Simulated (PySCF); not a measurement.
C3H8AlN, singlet, geometry from GFN2-xTB (such geometries of metal compounds can be far from the true shape). Base run: HF/6-31G run with PySCF.

PySCF was given this input:
```python
from pyscf import gto, scf, solvent

mol = gto.Mole()
mol.atom = '''
    Al   -1.30849883    0.44257858    0.15077751
    H    -1.70303629   -0.84037437    0.97035506
    H    -1.60637048    0.30254138   -1.38657005
    C    -1.29399056    2.23759633    1.02332833
    H    -1.84277985    2.23268135    1.97391471
    H    -1.78291193    2.99695505    0.39952696
    H    -0.29845423    2.63647348    1.25475460
    C     2.16783535   -2.04168900   -0.87473874
    C     1.28469176   -1.01504676   -0.43295540
    N     0.58915975   -0.17827435   -0.07122991
    H     3.18686140   -1.81993613   -0.55789176
    H     2.12976687   -2.10575352   -1.96217696
    H     1.85207189   -2.99335188   -0.44721574
'''
mol.basis = '6-31g'
mol.verbose = 3
mol.build()

mf = scf.RHF(mol)
mf.kernel()
```

The base run was repeated with changes; each row names its change, and settings that it needs were set with it.

```tsv
change	ΔE vs base (kcal/mol)	dipole (D)	HOMO-LUMO gap (eV)
base	0.000	7.81	13.23
model = IEF-PCM; solvent = toluene; vdw_scale = 1.1	[?]	[?]	[?]
model = IEF-PCM; solvent = tetrahydrofuran	[?]	[?]	[?]
model = IEF-PCM; solvent = acetonitrile	-13.72	8.94	14.00
model = IEF-PCM; solvent = 2-propanol	-13.26	8.91	13.99
model = IEF-PCM; solvent = toluene; vdw_scale = 1.0	-9.82	8.51	13.90
model = ddCOSMO; solvent = toluene	-6.47	8.39	13.76
model = IEF-PCM; solvent = toluene; lebedev_order = 41	-7.12	8.42	13.79
model = C-PCM; solvent = toluene	[?]	[?]	[?]
model = SS(V)PE; solvent = toluene	-6.99	8.40	13.78
model = COSMO; solvent = toluene	-6.33	8.33	13.74
model = IEF-PCM; solvent = toluene	-7.10	8.41	13.79
```

Question: Complete the blanks.

Answer: 
- model = IEF-PCM; solvent = toluene; vdw_scale = 1.1, ΔE vs base (kcal/mol): -8.23
- model = IEF-PCM; solvent = toluene; vdw_scale = 1.1, dipole (D): 8.46
- model = IEF-PCM; solvent = toluene; vdw_scale = 1.1, HOMO-LUMO gap (eV): 13.84
- model = IEF-PCM; solvent = tetrahydrofuran, ΔE vs base (kcal/mol): -11.73
- model = IEF-PCM; solvent = tetrahydrofuran, dipole (D): 8.79
- model = IEF-PCM; solvent = tetrahydrofuran, HOMO-LUMO gap (eV): 13.95
- model = C-PCM; solvent = toluene, ΔE vs base (kcal/mol): -7.77
- model = C-PCM; solvent = toluene, dipole (D): 8.45
- model = C-PCM; solvent = toluene, HOMO-LUMO gap (eV): 13.82

The base is the gas phase, so ΔE is the electrostatic part of solvation at a fixed geometry, without cavity and dispersion terms.
